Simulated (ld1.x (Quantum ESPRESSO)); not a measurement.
## Plane-wave convergence, TM potential for Ra

```
Element                 : radium (Ra)
Generator               : ld1.x (Quantum ESPRESSO) 7.5
Type                    : norm-conserving Troullier–Martins (Kleinman–Bylander form)
Functional              : PBE
Relativity              : fully relativistic
Frozen core             : [Rn]
Valence charge          : 2
Reference configuration : 6d0 7s1.75 7p0.25
Partial waves           : 7s (bound): rc 4.20 bohr; 7p (bound): rc 3.70 bohr; 6d (bound, empty): rc 3.75 bohr
Local potential         : all-electron potential smoothed inside 3.10 bohr (lloc = -1)
Core correction         : Bessel-smoothed model core, default radius (core density twice the valence density)
```

Open shells are filled in proportion to 2j + 1 (rel_dist='average').

The pseudo-atom Hamiltonian at the reference potential is diagonalised in spherical Bessel functions j_l(qr) that vanish at 20 bohr, with q² up to the cutoff. All-electron valence levels (Ry): 7s -0.2555, 7p1/2 -0.1074, 7p3/2 -0.0794, 6d3/2 -0.1239, 6d5/2 -0.1060.

Task: How do the lowest levels (Ry) of each channel move with the cutoff, and are there ghosts?

Result:

```csv
cutoff (Ry),s #1,s #2,p1/2 #1,p1/2 #2,p3/2 #1,p3/2 #2,d3/2 #1,d5/2 #1,d5/2 #2,f #1,Σ f·Δε (mRy)
8,-1.7465,-0.2555,-0.1300,-0.1051,-0.1474,-0.0192,-0.1237,-0.1060,0.0366,0.0709,10.5
10,-1.7682,-0.2555,-0.1786,-0.1072,-0.2120,-0.0549,-0.1239,-0.1060,0.0366,0.0709,4.2
12,-1.7738,-0.2555,-0.1903,-0.1072,-0.2587,-0.0662,-0.1239,-0.1060,0.0366,0.0709,2.3
15,-1.7753,-0.2555,-0.1936,-0.1072,-0.3038,-0.0742,-0.1239,-0.1060,0.0366,0.0709,0.9
18,-1.7759,-0.2555,-0.1948,-0.1073,-0.3230,-0.0773,-0.1239,-0.1060,0.0366,0.0709,0.3
21,-1.7759,-0.2555,-0.1955,-0.1073,-0.3326,-0.0788,-0.1239,-0.1060,0.0366,0.0709,0.1
400,-1.7760,-0.2555,-0.1959,-0.1073,-0.3358,-0.0792,-0.1239,-0.1060,0.0366,0.0709,0.0
```

Result: ghost states, extra bound levels that the all-electron valence spectrum of the same l lacks: s at -24.2 eV, p3/2 at -4.6 eV, p1/2 at -2.66 eV (a true bound ghost makes a file unfit for plane-wave use); 10 mRy is reached at 10 Ry and 1 mRy at 15 Ry.

Time and hardware: the run behind this took 1.9 s of wall time on one thread (processor not recorded).
